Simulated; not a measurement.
Species: Cm. Configuration: [Rn] 5f7 6d1 7s2. Method: Dirac Kohn-Sham, exchange-only LDA, spin-unpolarised, spherical densities, finite nucleus; open shells are shared between the two j in proportion to 2j + 1; Fermi nuclear charge, rms radius 5.8153 fm; computed with a radial shooting solver on a logarithmic mesh with Libxc functionals.

Spin-orbit splittings of the eigenvalues, e(l+1/2) - e(l-1/2), with zeta = 2 splitting/(2l+1) and mean radii in bohr:

| shell | occ. | splitting (eV) | zeta (eV) | <r> j=l-1/2 | <r> j=l+1/2 |
|---|---|---|---|---|---|
| 2p | 6 | 4734 | 3156 | 0.04256 | 0.05334 |
| 3p | 6 | 1103 | 735.2 | 0.1293 | 0.1486 |
| 3d | 10 | 218.4 | 87.36 | 0.1278 | 0.1334 |
| 4p | 6 | ? | ? | 0.2963 | 0.3340 |
| 4d | 10 | 53.27 | 21.31 | 0.3289 | 0.3399 |
| 4f | 14 | 14.39 | 4.110 | 0.3251 | 0.3304 |
| 5p | 6 | 73.69 | 49.12 | 0.6347 | 0.7148 |
| 5d | 10 | 11.00 | 4.401 | 0.7895 | 0.8174 |
| 5f | 7 | 1.391 | 0.3975 | 1.220 | 1.263 |
| 6p | 6 | 11.90 | 7.935 | 1.503 | 1.764 |
| 6d | 1 | 0.5444 | 0.2177 | 3.132 | 3.475 |
| 7p | 0 | 0.5628 | 0.3752 | 5.467 | 6.947 |

Estimate the 4p splitting.

Answer. 293.9 eV (zeta = 195.9 eV).

Cost: the run behind this took 0.3 s of wall time on one thread (processor not recorded).
